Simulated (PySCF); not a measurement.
A survey of ²⁹Si NMR shifts

Method: PBE0/pcSseg-1 with gauge-including orbitals, geometry: GFN2-xTB, in PySCF (one computed conformer, non-relativistic, rapidly exchanging positions averaged, in vacuum).

Shieldings were converted by a linear fit to measured shifts: ²⁹Si (scatter 8.9 ppm rms, 25.8 ppm with the 6 outliers that the fit left out vs TMS, solution or neat liquid). A few per cent of atoms miss by over 2 rms, more outside the fitted compound classes.

Task: Give the ²⁹Si shifts of `C=C[C@@H]1C[C@H]1[C@@H]([SiH3])C[SiH3]`, `C=C1[SiH2]O[C@H](OC)C1=C`, `C#C[C@@H](C)[Si@H](C=O)[SiH2]P`, `C[C@@H]1C[C@@H]2C[C@@]1(C)[SiH2][SiH2]2`, `FC[C@@H]1O[Si@H](F)O[SiH2]1`, `N[Si@@H](F)N[SiH2]CF`.

Result: 
| compound | environment | δ (ppm) |
| --- | --- | --- |
| [CH2:1]=[CH:2][C@@H:3]1[CH2:4][C@H:5]1[C@@H:6]([SiH3:7])[CH2:8][SiH3:9] | Si7: silicon bonded to C, 3 H | -62.4 |
| [CH2:1]=[CH:2][C@@H:3]1[CH2:4][C@H:5]1[C@@H:6]([SiH3:7])[CH2:8][SiH3:9] | Si9: silicon bonded to C, 3 H | -66.1 |
| C=C1[SiH2]O[C@H](OC)C1=C | silicon bonded to C, O, 2 H, in a 5-membered ring | -14.9 |
| [CH:1]#[C:2][C@@H:3]([CH3:4])[Si@H:5]([CH:6]=[O:7])[SiH2:8][PH2:9] | Si5: silicon bonded to 2 C, Si, H | -52.2 |
| [CH:1]#[C:2][C@@H:3]([CH3:4])[Si@H:5]([CH:6]=[O:7])[SiH2:8][PH2:9] | Si8: silicon bonded to P, Si, 2 H | -82.0 |
| [CH3:1][C@@H:2]1[CH2:3][C@@H:4]2[CH2:5][C@@:6]1([CH3:7])[SiH2:8][SiH2:9]2 | Si8: silicon bonded to C, Si, 2 H, in a 5-membered ring | -49.7 |
| [CH3:1][C@@H:2]1[CH2:3][C@@H:4]2[CH2:5][C@@:6]1([CH3:7])[SiH2:8][SiH2:9]2 | Si9: silicon bonded to C, Si, 2 H, in a 5-membered ring | -56.8 |
| [F:1][CH2:2][C@@H:3]1[O:4][Si@H:5]([F:6])[O:7][SiH2:8]1 | Si8: silicon bonded to C, O, 2 H, in a 5-membered ring | -18.2 |
| [F:1][CH2:2][C@@H:3]1[O:4][Si@H:5]([F:6])[O:7][SiH2:8]1 | Si5: silicon bonded to F, 2 O, H, in a 5-membered ring | -41.5 |
| [NH2:1][Si@@H:2]([F:3])[NH:4][SiH2:5][CH2:6][F:7] | Si2: silicon bonded to F, 2 N, H | -31.9 |
| [NH2:1][Si@@H:2]([F:3])[NH:4][SiH2:5][CH2:6][F:7] | Si5: silicon bonded to C, N, 2 H | -42.4 |

Task: Order these by ²⁹Si shift, lowest first.
A. C#C[Si@@H]1[C@@H](F)[C@@H]1OC
B. FC1=C[C@@H](O[SiH3])C=C1
C. C=C[C@@H]1COCC(=O)[SiH2]1
D. C/C(COC=O)=C1\C[SiH2]1
E. O=C1CC=C([SiH2]F)C1

Result: D (-122.9 ppm, silicon bonded to 2 C, 2 H, in a 3-membered ring), A (-108.5 ppm, silicon bonded to 3 C, H, in a 3-membered ring), C (-62.0 ppm, silicon bonded to 2 C, 2 H, in a 6-membered ring), B (-38.6 ppm, silicon bonded to O, 3 H), E (-15.0 ppm, silicon bonded to C, F, 2 H).

Cost: 11 timed runs behind this (PBE0/pcSseg-1 NMR shielding; inputs of 14 to 25 atoms) took 27 s to 2.4 min of wall time each (median 66 s), on one thread of Arm Neoverse N1 or Arm Neoverse V1. The hosts were shared, so the times are rough.
